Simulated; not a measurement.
C$_{2}$HCl$_{2}$, charge +1, singlet, at a GFN2-xTB geometry (a state made from the parent by changing its charge); the program with MP2/6-31G**.

The program was given this input:
Input:
```yaml
crystal:
  periodic: [false, false, false]
  atoms:
    - {symbol: Cl, position_ang: [2.05318200, -0.56658359, 0.15197707]}
    - {symbol: C, position_ang: [0.51394927, -0.40276810, 0.06351596]}
    - {symbol: C, position_ang: [-0.76708450, -0.36004515, -0.00096763]}
    - {symbol: Cl, position_ang: [-1.88909716, 0.91446797, -0.17821240]}
    - {symbol: H, position_ang: [-1.27063089, -1.33715491, 0.07071073]}
basis:
  gaussian:
    orbitals: 6-31G__.json
total_charge: 1
magnetization: {spin_polarized: false}
correlation: {method: mp2}
```
The basis file holds 6-31G** in the JSON format of the Basis Set Exchange.

Output, abridged:

```
Functional definition: HF
674 factors; integrals over basis functions are off by at most 1.3e-3 eV
mean field evaluation 1: about -27069.9898 eV, gradient 2.1e1 eV
mean field evaluation 2: about -27070.0626 eV, gradient 2.1e1 eV
mean field evaluation 4: about -27071.6150 eV, gradient 3.4e0 eV
mean field evaluation 8: about -27071.6918 eV, gradient 1.5e-1 eV
mean field -27071.69196877 eV, -994.8663300006 hartree, gradient 1.8e-6 eV, S^2 0.000000; 0 other end points of the search recorded, 0 dependent functions left out
12 core orbitals not correlated
reference -27071.69196877 eV, -994.8663300006 hartree; 11, 11 occupied and 50, 50 virtual orbitals, 674 factors
second order -13.67988185 eV of doubles, -0.00000000 eV of singles
Total energy: -27085.37185063 eV, -995.3690563861 hartree
```
